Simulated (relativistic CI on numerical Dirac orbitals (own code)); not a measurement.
**Hs64+: q coefficients and field-shift factors**

These numbers are calculated, not measured: Dirac-Coulomb-Breit CI, KLI orbitals optimised for each configuration, derivatives by finite differences, unscaled Slater integrals, QED left out (own radial code, finite nucleus).

CI space (outside the closed core [Ar] 3d10): 4s2 4p6 4d8, 4s2 4p6 4d7 4f, 4s2 4p5 4d9, 4s2 4p4 4d10, 4s2 4p5 4d8 4f, 4s 4p6 4d9, 4s 4p6 4d8 4f, 4p6 4d10. Levels of other configurations are missing.

With x = (α/α₀)² − 1 an excitation energy changes as ω = ω₀ + qx; K = 2q/ω₀ is the relative enhancement. Terms are leading LS components, so labels can repeat. The field-shift factor is F = δν/δ⟨r²⟩ for the transition from the lowest level.

Lowest level 4s2 4p6 4d8 3F_4.

```tsv
Level	ω₀ (cm⁻¹)	q (cm⁻¹)	K	F (GHz/fm²)
4s2 4p6 4d8 1D_2	48588	2019	0.0831	-2.26
4s2 4p6 4d8 1S_0	167618	8860	0.106	4.75
4s2 4p6 4d8 3F_3	1006727	1.072e+06	2.13	225
4s2 4p6 4d8 3P_2	1060300	1.074e+06	2.03	225
4s2 4p6 4d8 3P_1	1085383	1.076e+06	1.98	229
4s2 4p6 4d8 1G_4	1087390	1.068e+06	1.97	229
4s2 4p6 4d8 3F_2	2055329	2.146e+06	2.09	447
4s2 4p6 4d8 3P_0	2189777	2.148e+06	1.96	457
4s2 4p6 4d7 4f 3G°_4	2867767	24710	0.0172	369
4s2 4p6 4d7 4f 5G°_5	2891615	30840	0.0213	371
4s2 4p6 4d7 4f 3F°_3	2903426	35570	0.0245	371
4s2 4p6 4d7 4f 3P°_2	2906143	27850	0.0192	370
4s2 4p6 4d7 4f 3H°_6	2919886	20760	0.0142	370
4s2 4p6 4d7 4f 3F°_2	2920199	31050	0.0213	367
4s2 4p6 4d7 4f 3I°_7	2923890	13690	0.00937	372
4s2 4p6 4d7 4f 3D°_1	2943757	33640	0.0229	361
4s2 4p6 4d7 4f 3G°_4	2957720	27980	0.0189	367
4s2 4p6 4d7 4f 3G°_3	2977831	31280	0.021	372
4s2 4p6 4d7 4f 3P°_0	3006650	32080	0.0213	373
4s2 4p6 4d7 4f 3F°_3	3045784	35370	0.0232	376
4s2 4p6 4d7 4f 3H°_5	3051557	28850	0.0189	377
4s2 4p6 4d7 4f 3P°_1	3066578	41570	0.0271	371
4s2 4p6 4d7 4f 3G°_4	3078180	35790	0.0233	376
```

At this charge energies of transitions that change n are usually good to better than 1 %, and those within a shell (Δn = 0) to a few per cent.
